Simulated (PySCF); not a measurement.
Screening by computed properties: pick the candidate that meets the target.

All species are isolated and taken at one optimised geometry, non-relativistic unless stated; the electronic structure was computed with PySCF and density fitting.

Dipoles, sizes and rotational constants follow the conformer. The torsions of the flexible species, by atom-mapped SMILES:
- `[F:1][C:2]([F:3])([F:4])[C:5]([F:6])([F:7])[C:8]1=[N:9][CH2:10]1`: F1–C2–C5–F6 58°, C2–C5–C8–N9 -5°
- `[CH2:1]=[CH:2][P@@:3]1(=[N:4][SiH3:5])[CH2:6][C@H:7]1[CH3:8]`: C1–C2–P3–N4 0°
- `[CH3:1][CH2:2][CH2:3][CH2:4][CH2:5][CH2:6][F:7]`: C1–C2–C3–C4 180°, C2–C3–C4–C5 180°, C3–C4–C5–C6 -178°, C4–C5–C6–F7 60°
- `[O:1]=[C:2]([F:3])[c:4]1[cH:5][cH:6][c:7]([Br:8])[cH:9][cH:10]1`: O1–C2–C4–C5 -1°

(1) Wanted: lowest singlet excitation below 5 eV (TDDFT PBE0/def2-SVPD) and electronic spatial extent ⟨r²⟩ about the centre of nuclear charge above 1600 bohr² (PBE0/def2-SVPD), at PBE0-D3(BJ)/def2-SVP geometries. Which candidate meets both?
A. `C1=CC=C2CC=CC2=C1`
B. `N(=[P@@]1(C=C)[C@@H](C1)C)[SiH3]`
C. `CCCCCCF`
D. `FC(F)(F)C(F)(F)C1=NC1`

(2) Wanted: vertical ionisation energy below 9 eV (ΔSCF PBE0/def2-SVPD) and static isotropic polarisability below 115 au (PBE0/def2-SVPD), at PBE0-D3(BJ)/def2-SVP geometries. Which candidate meets both?
A. `O=C(F)c1ccc(Br)cc1`
B. `C1=Cc2ccccc2C1`
C. `C=C[P@@]1(=N[SiH3])C[C@H]1C`
D. `CCCCCCF`

Results:

(1) B. Computed values:
```
                         species  lowest singlet excitation  electronic spatial extent ⟨r²⟩ about the centre of nuclear charge
N(=[P@@]1(C=C)[C@@H](C1)C)[SiH3]                    4.60 eV                                                         1661 bohr²
               C1=CC=C2CC=CC2=C1                    4.85 eV                                                         1049 bohr²
           FC(F)(F)C(F)(F)C1=NC1                    5.11 eV                                                         1187 bohr²
                         CCCCCCF                    8.54 eV                                                         1464 bohr²
```

(2) B. Computed values:
```
                    species  vertical ionisation energy  static isotropic polarisability
             C1=Cc2ccccc2C1                     8.05 eV                         101.9 au
C=C[P@@]1(=N[SiH3])C[C@H]1C                     8.20 eV                         121.0 au
         O=C(F)c1ccc(Br)cc1                     9.50 eV                         109.0 au
                    CCCCCCF                    10.65 eV                          77.2 au
```

Time and hardware: 5 timed runs behind this (TDDFT PBE0/def2-SVPD; inputs of 12 to 20 atoms) took 94 s to 6.4 min of wall time each (median 3.2 min), on one thread of Arm Neoverse N1 or Intel Xeon Platinum 8559C (where recorded). Some hosts were shared with other jobs.
